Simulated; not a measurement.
`[AlH2][SiH2]S` + `BC` → `CB[SiH2][AlH2]` + H₂S  (formal exchange of groups at the Si–S bond)

Gas-phase electronic energies from the program, PBE0-D4/def2-TZVP geometries. CBS: MP2 limit from def2 TZ/QZ plus the TZ coupled-cluster correction, frozen cores. This one scheme is used for every species. Each species was taken in one conformer, which may not be the lowest.

`[AlH2][SiH2]S`:

```xyz
8

Al    1.467   -0.743   -0.790
Si   -0.241    0.445    0.519
S    -2.155   -0.106   -0.287
H     1.050   -1.705   -1.980
H     3.001   -0.541   -0.434
H    -0.059    1.925    0.448
H    -0.171    0.090    1.967
H    -2.892    0.636    0.558
```

`BC`:

```xyz
7

B    -0.059    0.668   -0.569
C     0.119   -0.521    0.407
H     0.197    1.788   -0.228
H    -0.519    0.503   -1.663
H     0.869   -0.375    1.186
H    -0.853   -0.567    0.932
H     0.245   -1.496   -0.066
```

`CB[SiH2][AlH2]`:

Cartesian coordinates in Å:
```
C 1.780 0.485 -0.814
B 0.275 0.205 -1.088
Si -1.180 0.668 0.192
Al -1.324 -1.380 1.553
H 2.434 -0.339 -1.117
H 2.035 0.807 0.197
H 2.040 1.316 -1.490
H -0.026 -0.372 -2.098
H -0.830 1.791 1.113
H -2.506 0.939 -0.432
H -2.440 -2.478 1.280
H -0.258 -1.640 2.703
```

H₂S:

```xyz
3

S     0.166    0.511    0.308
H    -0.736    0.256   -0.651
H     0.570   -0.767    0.343
```

```csv
species,SCS-MP2/def2-QZVPP energy (Eh)
`[AlH2][SiH2]S`,-931.79503
`BC`,-65.79142
`CB[SiH2][AlH2]`,-598.62804
H₂S,-398.93269
```

Problem. Work out ΔE.

Solution. ΔE = (-598.62804) + (-398.93269) − (-931.79503) − (-65.79142) = 0.02572 Eh = +67.5 kJ/mol. CCSD(T)/CBS gives +58.0 kJ/mol.

Largest T1 diagnostic among the species: 0.014.

From PBE to PBE0 (25 % exact exchange), in def2-TZVPP and without D4, ΔE moves by +7.2 kJ/mol. At CCSD(T), def2-SVP lies −13.6 kJ/mol from the extrapolated value and def2-TZVPP −3.8 kJ/mol.

Wall-clock times of runs on species here (3 to 12 atoms): CCSD(T)/def2-SVP single point (4 runs), 0.15 to 4.9 s each on 2 threads; CCSD(T)/def2-QZVPP single point (2 runs), 6.5 to 8 s each on 2 threads, plus one NVIDIA H100 GPU for one of the runs; PBE0-D4/def2-TZVP relaxation (4 runs), 0.6 s to 1.7 min each on 2 threads; PBE0-D4/def2-TZVP vibrational analysis (4 runs), 2.9 s to 4.4 min each on 2 threads. The processor was Arm Neoverse V1 (where recorded). Some hosts and some GPUs were shared with other jobs. The program was a development build.
